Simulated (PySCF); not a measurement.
Two species compared at the same levels of theory.

First species: B(NH2Me)F3, CH5BF3N.
SMILES: `CN->B(F)(F)F`

Second species: 1-bromopentane, C5H11Br.
Atom-mapped SMILES: `[CH3:1][CH2:2][CH2:3][CH2:4][CH2:5][Br:6]` (hydrogens: H7, H8, H9 on C1; H10, H11 on C2; H12, H13 on C3; H14, H15 on C4; H16, H17 on C5)

Levels: CAM-B3LYP/def2-SVPD for HOMO energy, LUMO energy, HOMO–LUMO gap and static isotropic polarisability; TDDFT CAM-B3LYP/def2-SVPD for lowest singlet excitation; TDA CAM-B3LYP/def2-SVPD for lowest triplet excitation (Tamm–Dancoff). Geometries: PBE0-D3(BJ)/def2-SVP. Each species is one conformer at its optimised geometry, gas phase, non-relativistic unless stated. Electronic properties by PySCF.

Dipoles, sizes and rotational constants follow the conformer. The torsions of the flexible species, by atom-mapped SMILES:
- `[CH3:1][CH2:2][CH2:3][CH2:4][CH2:5][Br:6]`: C1–C2–C3–C4 179°, C2–C3–C4–C5 180°, C3–C4–C5–Br6 -66°

```csv
property,column X,column Y
HOMO energy,-11.59 eV,-9.14 eV
LUMO energy,0.46 eV,0.86 eV
HOMO–LUMO gap,12.05 eV,10.00 eV
lowest singlet excitation,8.77 eV,6.16 eV
lowest triplet excitation (Tamm–Dancoff),8.49 eV,5.54 eV
static isotropic polarisability,38.3 au,84.7 au
```

Q: Which column belongs to which species?

A: Column X is the first species and column Y the second. The first has 11 atoms and 50 electrons, the second 17 and 76.

Q: How does each property change from the first species to the second?

A: HOMO energy +2.45 eV; LUMO energy +0.40 eV; HOMO–LUMO gap -2.05 eV; lowest singlet excitation -2.61 eV; lowest triplet excitation (Tamm–Dancoff) -2.95 eV; static isotropic polarisability +46.4 au.

On the first: The polarisability is 5.68 Å³ as a volume (1 au = 0.148185 Å³), or 0.77 au for each of the 50 electrons. S1 lies 3.28 eV below the HOMO–LUMO gap; its leading configuration is HOMO→LUMO, weight 0.95.

On the second: The vertical singlet–triplet gap S1 − T1 is 0.62 eV (TDDFT singlet less Tamm–Dancoff triplet; S1: HOMO→LUMO, weight 0.88; T1: HOMO→LUMO, weight 0.81). S1 lies 3.84 eV below the HOMO–LUMO gap; its leading configuration is HOMO→LUMO, weight 0.88. The calculation is non-relativistic and has no spin–orbit coupling, an omission that weighs most on bromine.

Of two timed runs behind this (TDDFT CAM-B3LYP/def2-SVPD; inputs of 11 to 17 atoms), the shorter took 32 s of wall time and the longer 4.7 min, on one thread of Arm Neoverse V1 (where recorded). Some hosts were shared with other jobs.
